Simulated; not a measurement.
Reactions of ClH6N3Ti, SMILES `[NH2][Ti]([NH2])([NH2])[Cl]`.

Isolated molecules relaxed with PBE0-D4/def2-TZVP; ΔE leaves out vibrations. CCSD(T)/CBS is the MP2 limit (def2-TZVPP, def2-QZVPP) plus CCSD(T) − MP2 in def2-TZVPP, frozen cores. This one scheme is used for every species. Functionals use def2-TZVPP. For Ti outer-core shells are correlated without core-valence functions, which leaves a few kJ/mol of doubt a bond. Scalar relativity is left out up to krypton. One conformer a species, not always the lowest.

| reaction | CCSD(T)/CBS(def2) (kJ/mol) |
| --- | --- |
| `[NH2][Ti]([NH2])([NH2])[Cl]` + H–F → `[NH2][Ti]([NH2])([NH2])[F]` + HCl | ? |
| `[NH2][Ti]([NH2])([NH2])[Cl]` + NH₃ → `[NH2][Ti]([NH2])([NH2])[NH2]` + HCl | ? |
| `[NH2][Ti]([NH2])([NH2])[Cl]` + `BBCl` → `[NH2][Ti]([NH2])([Cl])[Cl]` + `BBN` | -121 |
| `[NH2][Ti]([NH2])([NH2])[Cl]` + CH₃OH → `C[O][Ti]([NH2])([NH2])[NH2]` + HCl | 36 |
| `[NH2][Ti]([NH2])([NH2])[Cl]` + dimethylamine → `C[N](C)[Ti]([NH2])([NH2])[NH2]` + HCl | 91 |
| `[NH2][Ti]([NH2])([NH2])[Cl]` + HCl → `[NH2][Ti]([NH2])([Cl])[Cl]` + NH₃ | -86 |

Question: Fill in the missing values. (An estimate is asked.)

Answer: Computed: `[NH2][Ti]([NH2])([NH2])[Cl]` + H–F → `[NH2][Ti]([NH2])([NH2])[F]` + HCl: -0.4 kJ/mol; `[NH2][Ti]([NH2])([NH2])[Cl]` + NH₃ → `[NH2][Ti]([NH2])([NH2])[NH2]` + HCl: +111.2 kJ/mol.

Largest T1 diagnostic: 0.025, for `[NH2][Ti]([NH2])([Cl])[Cl]`.

Wall-clock times of runs on species here: PBE0-D4/def2-TZVP vibrational analysis (11 runs), 1.2 s to 3.1 min each. They ran on 2 to 4 threads of various AMD EPYC and Arm Neoverse processors (where recorded), plus one NVIDIA H100 GPU for 2 of the runs. Some shared hosts and GPUs; development build.
